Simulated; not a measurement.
Reactions of `C[CH2][InH][NH2]`.

Gas-phase electronic energies from the program, PBE0-D4/def2-TZVP geometries. CBS: MP2 limit from def2 TZ/QZ plus the TZ coupled-cluster correction, frozen cores. This one scheme is used for every species, atoms too. DFT in def2-TZVPP. No spin–orbit coupling; open shells (•) take unrestricted orbitals. Spin–orbit coupling would lower the free atoms: a little for C; strongly for In. def2 core potentials past Kr. Bonds to Br, In, Sn are less sure, by a few kJ/mol each and by 10 to 20 or more in all where they break to atoms, as the def2 sets lack core-valence functions. Scalar relativity is left out up to krypton. Each species was taken in one conformer, which may not be the lowest.

```csv
reaction,CCSD(T)/CBS(def2) (kJ/mol)
`C[CH2][InH][NH2]` → 2 C• + 8 H• + In• + N•,?
`C[CH2][InH][NH2]` → H• + `C[CH2][In][NH2]`•,317
`C[CH2][InH][NH2]` + `[SH][SnH3]` → `CC[S][SnH3]` + `[NH2][InH2]`,25
`C[CH2][InH][NH2]` + NH₃ → `N[CH2][InH][NH2]` + CH₄,45
`C[CH2][InH][NH2]` + H₂ → `[NH2][InH2]` + `CC`,?
`C[CH2][InH][NH2]` + H₂O → `C[CH2][InH][OH]` + NH₃,?
`C[CH2][InH][NH2]` + H• → `C[CH2][In][NH2]`• + H₂,-144
`C[CH2][InH][NH2]` + HBr → `[NH2][InH][Br]` + `CC`,-173
`C[CH2][InH][NH2]` → `[NH2][InH2]` + `C=C`,122
```

Problem. Fill in the missing values. (Estimate.)

Solution. The program gave: `C[CH2][InH][NH2]` → 2 C• + 8 H• + In• + N•: +4012.2 kJ/mol; `C[CH2][InH][NH2]` + H₂ → `[NH2][InH2]` + `CC`: -43.9 kJ/mol; `C[CH2][InH][NH2]` + H₂O → `C[CH2][InH][OH]` + NH₃: -18.6 kJ/mol.

Largest T1 diagnostic: 0.017, for `C[CH2][In][NH2]`•.

Wall times of runs on species here (2 to 12 atoms): PBE0-D4/def2-TZVPP single point (15 runs), 0.05 to 8.5 s each; PBE0-D4/def2-TZVP vibrational analysis (12 runs), 0.15 to 89 s each. They ran on 2 to 4 threads of various AMD EPYC, Arm Neoverse and Intel Xeon processors (where recorded). Some hosts were shared with other jobs. The program was a development build.
